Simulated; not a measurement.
Consider the formal exchange of groups at a Ge–C bond: `N[C](=O)[GeH2][Cl]` + `CCCCSC` → `C[S][GeH2][Cl]` + `CCCCC(N)=O`.

Gas-phase electronic energies from the program, PBE0-D4/def2-TZVP geometries. CCSD(T)/CBS adds triple-zeta CCSD(T) − MP2 to the extrapolated MP2 energy (def2 sets, frozen cores). DFT in def2-TZVPP. B3LYP here is the variant with VWN-RPA as its local correlation; programs differ in this. For Ge outer-core shells are correlated without core-valence functions, which leaves a few kJ/mol of doubt a bond. Scalar relativity is left out up to krypton. One conformer a species, not always the lowest.

(1) Is it downhill or uphill in electronic energy at CCSD(T)/CBS, and by how much? (An estimate is asked.)

(2) What do these levels give: PBE-D4, r2SCAN-D4, PBE0-D4, B3LYP-D4, PBE, r2SCAN, HF/def2-TZVPP, SCS-MP2/def2-TZVPP, CCSD(T)/def2-TZVPP, MP2/def2-QZVPP, HF/CBS(def2), MP2/CBS(def2)? (An estimate is asked.)

Largest T1 diagnostic among the species: 0.014.

Answers

(1) The program gave: Downhill: ΔE = -87.6 kJ/mol.

(2) The calculation gave: PBE-D4 -77.3, r2SCAN-D4 -86.8, PBE0-D4 -87.4, B3LYP-D4 -82.7, PBE -79.5, r2SCAN -87.5, HF/def2-TZVPP -109.3, SCS-MP2/def2-TZVPP -88.0, CCSD(T)/def2-TZVPP -88.0, MP2/def2-QZVPP -87.1, HF/CBS(def2) -108.8, MP2/CBS(def2) -87.0 kJ/mol.

In def2-TZVPP, CCSD(T) changes the Hartree–Fock value by +21.2 kJ/mol (the triples alone add +3.8 kJ/mol) and MP2 changes it by +21.8 kJ/mol. The D4 term adds +3.5 kJ/mol with B3LYP and +2.0 kJ/mol with PBE0; it sums over pairs of atoms, weighted by their polarisabilities, and B3LYP, whose exchange is more repulsive, gets the larger term. From PBE to PBE0 (25 % exact exchange), in def2-TZVPP and without D4, ΔE moves by −9.9 kJ/mol.

Wall times of runs on species here (9 to 18 atoms): PBE-D4/def2-TZVPP single point (4 runs), 2.6 to 9 s each on 2 to 4 threads, plus one NVIDIA H100 GPU for 2 of the runs; PBE0-D4/def2-TZVP vibrational analysis, 2.1 min on 4 threads. They ran on AMD EPYC 7R13 or Arm Neoverse V1 (where recorded). Some hosts and some GPUs were shared, so the times are rough. The program was a development build.
